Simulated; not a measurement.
SiHMe2(N(SiMe3)2) (C₈H₂₅NSi₃) was relaxed with r2SCAN-D4 (def2-SVP) in these states: charge +1 doublet, neutral singlet. The geometries follow in no particular order.

A:

```xyz
37

Si    1.5228    1.2993   -0.0763
H     0.9567    2.6594    0.1169
C     2.6100    0.8287    1.3755
H     3.4751    1.5136    1.3754
H     2.9892   -0.2012    1.3032
H     2.0808    0.9486    2.3325
C     2.3599    1.2142   -1.7418
H     3.0780    0.3885   -1.8327
H     2.9149    2.1607   -1.8594
H     1.6381    1.1571   -2.5714
N     0.0781    0.1797    0.0205
Si   -1.4819    0.9525    0.6158
C    -2.8033   -0.2840    1.0654
C    -1.0804    1.9663    2.1373
C    -1.9994    1.9986   -0.8594
Si    0.1662   -1.5777   -0.4982
C     1.8618   -2.0376   -1.1247
C    -1.0778   -1.7422   -1.8939
C    -0.2361   -2.5995    1.0205
H    -2.5793   -0.7991    2.0120
H    -3.0345   -1.0371    0.2995
H    -3.7273    0.2967    1.2322
H    -0.6749    1.3323    2.9417
H    -2.0354    2.3825    2.5021
H    -0.3956    2.8073    1.9649
H    -2.2177    1.3764   -1.7405
H    -2.9274    2.5226   -0.5718
H    -1.2488    2.7555   -1.1299
H     2.0885   -1.6071   -2.1107
H     1.8655   -3.1347   -1.2465
H     2.6844   -1.7966   -0.4343
H    -0.7896   -1.1102   -2.7486
H    -1.0511   -2.7925   -2.2321
H    -2.1127   -1.5046   -1.6127
H    -0.0520   -3.6542    0.7531
H    -1.2771   -2.5128    1.3566
H     0.4322   -2.3496    1.8597
```

B:

Cartesian coordinates in Å:
```
Si 1.602 0.253 -1.117
H 2.140 -1.066 -1.574
C 1.175 1.271 -2.641
H 2.068 1.446 -3.262
H 0.754 2.254 -2.377
H 0.428 0.745 -3.258
C 3.009 1.070 -0.169
H 2.872 2.152 -0.024
H 3.946 0.927 -0.733
H 3.142 0.604 0.821
N 0.166 -0.091 -0.151
Si -0.375 -1.778 -0.015
C -2.239 -1.894 0.252
C -0.055 -2.760 -1.593
C 0.521 -2.614 1.414
Si -0.697 1.187 0.721
C 0.291 2.791 0.782
C -0.975 0.698 2.520
C -2.332 1.597 -0.117
H -2.784 -1.550 -0.642
H -2.625 -1.339 1.119
H -2.496 -2.956 0.403
H -0.372 -2.202 -2.490
H -0.649 -3.689 -1.555
H 0.999 -3.043 -1.726
H 0.301 -2.119 2.373
H 0.237 -3.676 1.507
H 1.612 -2.572 1.260
H 1.200 2.699 1.395
H -0.347 3.558 1.254
H 0.581 3.179 -0.208
H -0.007 0.547 3.025
H -1.505 1.506 3.052
H -1.564 -0.223 2.648
H -2.822 2.448 0.385
H -3.040 0.755 -0.113
H -2.160 1.884 -1.168
```

Problem. Judge from the bond lengths which geometry belongs to which state (an estimate).

Solution. A is the charge +1 doublet (Si1–N11 1.830 Å, N11–Si12 1.840 Å, N11–Si16 1.834 Å); B is the neutral singlet (Si1–N11 1.765 Å, N11–Si12 1.777 Å, N11–Si16 1.771 Å).

Of two timed runs behind this (r2SCAN-D4/def2-SVP relaxation; inputs of 37 atoms), the shorter took 17 s of wall time and the longer 54 s, on one NVIDIA H100 GPU, with 2 threads of AMD EPYC 7R13. Launch command: `dft run in.yaml --threads 2 --pin off --events-out ev --progress --plain --max-ram 31744MiB --backend cuda --devices 0, --max-vram 18GiB`. The hosts and some GPUs were shared, and the program was a development build.
